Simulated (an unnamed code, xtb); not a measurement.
One start, two levels: Cl2H4O2Si2, drawn as O[Si@H](Cl)[Si@H](O)Cl.

```xyz
10

Si     0.5760    -0.9673     0.5690
O     -0.6309    -2.1263     0.9517
Cl     1.3172    -0.1151     2.3324
Si    -0.3040     0.6344    -0.7143
Cl    -1.8646     1.5704     0.3212
O      0.9076     1.7887    -1.0942
H      1.6732    -1.6242    -0.1565
H     -1.3153    -1.6192     1.4569
H     -0.8231     0.0368    -1.9535
H      0.4637     2.4218    -1.7128
```
Charge 0, spin multiplicity 1.

With GFN2-xTB in xtb the first stationary point (very flat minimum (lowest mode 13 cm⁻¹; its symmetry is not resolved)) lies 14.9 kcal/mol below the start; the intended bonds are there; point group C1.

Problem. What does PBE0-D3(BJ)/def2-TZVP, restricted (unnamed code) give from the same start?

Solution. The same connectivity: the first stationary point (minimum) lies 9.58 kcal/mol below the start; the intended bonds are there; point group C1.
Bond lengths (Å): Si1–O2 1.637, Si1–Cl3 2.056, Si1–Si4 2.341, Si1–H7 1.478, O2–H8 0.960, Si4–Cl5 2.074, Si4–O6 1.634, Si4–H9 1.486, O6–H10 0.959; angles (°): O2–Si1–Cl3 111.8, O2–Si1–Si4 108.6, O2–Si1–H7 106.0, Cl3–Si1–Si4 106.5, Cl3–Si1–H7 108.0, Si4–Si1–H7 115.9, Si1–O2–H8 116.9, Si1–Si4–Cl5 104.3, Si1–Si4–O6 109.6, Si1–Si4–H9 115.3, Cl5–Si4–O6 111.5, Cl5–Si4–H9 104.8, O6–Si4–H9 111.2, Si4–O6–H10 118.9. PBE0-D3(BJ): Another start of this set ends 32.2 kcal/mol lower at this level (O[Si@H](Cl)O[SiH2]Cl; C1). Bonds are judged by distance (1.2 times the sum of covalent radii, 1.32 for bridging hydrogen, 1.5 where pieces are held stiffly; atoms across a flat four-ring of two O, N, S or halogen bridges, and doubly bridged s-block atoms, are not joined).
